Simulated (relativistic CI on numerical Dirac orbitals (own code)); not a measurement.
Radial Dirac CI calculation of Nd LVI.

Command:

```sh
python run_levels.py task.json out
```

Input:

```
atom Nd  Z=60  charge=55  electrons=5
nucleus A=142  rms_radius_fm=4.9123
hamiltonian dirac-coulomb  breit=on  qed=off  c_scale=1
orbitals kli  potential=per-configuration
slater_scale 1
correlation none
mixing on
grid step=0.0125 r_max=2.4
scf mixing=0.4 start=thomas-fermi max_iterations=150 tolerance=1e-10 node_fill=0.05
configurations
  [He] 2s2 2p
  [He] 2s 2p2
end
```

Output:

```
SCF 1: [He] 2s2 2p
 iter      energy (Ha)   residual   last orbital (Ha)
    1     -5059.752545   2.85e+00   -396.24936
    2     -5063.463066   1.69e+00   -401.39209
    3     -5065.439219   1.20e-02   -409.01168
    4     -5065.439347   2.49e-03   -408.96233
    5     -5065.439379   1.82e-04   -408.92979
    6     -5065.439376   5.63e-06   -408.93091
    7     -5065.439376   8.18e-08   -408.93097
    8     -5065.439376   4.48e-10   -408.93096
    9     -5065.439376   7.85e-11   -408.93096
SCF 2: [He] 2s 2p2
 iter      energy (Ha)   residual   last orbital (Ha)
    1     -5038.662645   2.78e+00   -396.24936
    2     -5042.481585   1.65e+00   -400.84587
    3     -5044.529130   1.03e-02   -407.65189
    4     -5044.529499   5.12e-04   -407.54556
    5     -5044.529515   2.53e-05   -407.53693
    6     -5044.529515   1.62e-07   -407.53740
    7     -5044.529515   5.77e-08   -407.53740
    8     -5044.529515   2.55e-11   -407.53740
orbital energies (Ha): 1s -1807.1055  2s -437.4957  2p1/2 -430.6682  2p3/2 -408.9310
configuration averages (Ha): Dirac-Coulomb, Breit, QED
  2s2 2p                       -5065.439376    4.048581    0.000000
  2s 2p2                       -5044.529515    4.104089    0.000000
levels: no., configuration, term, J, E (cm-1), weight
   1 2s2 2p                 2P*  1/2              0.0  1.00
   2 2s 2p2                 4P   1/2        1597374.8  0.54
   3 2s2 2p                 2P*  3/2        4626520.1  1.00
   4 2s 2p2                 4P   3/2        5716672.6  0.91
   5 2s 2p2                 2D   5/2        6004519.7  0.60
   6 2s 2p2                 2P   1/2        6461523.3  0.70
   7 2s 2p2                 2D   3/2        6471095.3  0.64
   8 2s 2p2                 4P   5/2       10460671.6  0.60
   9 2s 2p2                 2S   1/2       11143034.6  0.69
  10 2s 2p2                 2P   3/2       11156196.8  0.62
lowest total energy -5075.444167 Ha
end: converged
```

Against the reference input this run has: start potential thomas-fermi, QED terms off, SCF tolerance 1e-10. The reference run ends at -5070.232204 Ha with Breit and QED terms.
